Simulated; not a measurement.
Valence configurations of At IV. Method: Dirac Kohn-Sham, PBE, spin-unpolarised, spherical densities, finite nucleus; open shells are shared between the two j in proportion to 2j + 1; Fermi nuclear charge, rms radius 5.5391 fm; computed with a radial shooting solver on a logarithmic mesh with Libxc functionals. Energies are relative to [Hg] 6p2; eigenvalues in eV.

| valence | E (eV) | e(4f5/2) | e(4f7/2) | e(5d3/2) | e(5d5/2) | e(6p1/2) |
|---|---|---|---|---|---|---|
| [Hg] 6p2 | 0.000 | -227.79 | -221.29 | -71.827 | -67.865 | -35.385 |
| [Xe] 4f14 5d10 6s1 6p3 | 14.673 | -229.52 | -223.02 | -73.385 | -69.401 | -36.253 |
| [Xe] 4f14 5d9.5 6s2 6p2.5 | 18.856 | -231.38 | -224.88 | -74.465 | -70.429 | -36.421 |
| [Xe] 4f14 5d9 6s2 6p3 | 38.549 | -234.99 | -228.49 | -77.083 | -72.974 | -37.436 |
| [Xe] 4f14 5d8.5 6s2 6p3.5 | 59.082 | -238.60 | -232.09 | -79.683 | -75.500 | -38.431 |
| [Xe] 4f14 5d8 6s2 6p4 | 80.454 | -242.22 | -235.71 | -82.265 | -78.008 | -39.408 |
| [Xe] 4f13 5d10 6s2 6p3 | 201.57 | -250.24 | -243.57 | -79.573 | -75.260 | -37.769 |
| [Xe] 4f13 5d10 6s1 6p4 | 217.18 | -251.93 | -245.26 | -81.088 | -76.754 | -38.599 |
| [Xe] 4f13 5d9 6s2 6p4 | 245.61 | -257.60 | -250.92 | -84.875 | -80.415 | -39.764 |
| [Xe] 4f12 5d10 6s2 6p4 | 423.72 | -273.26 | -266.41 | -87.475 | -82.810 | -40.106 |

NIST lists [Hg] 6p2 as the ground configuration; this level of theory agrees among the configurations tried. The energies are those of spherical spin-averaged densities, not of single terms.

Cost: 10 timed runs behind this needed 0.19 s of wall time each, on one thread (processor not recorded).
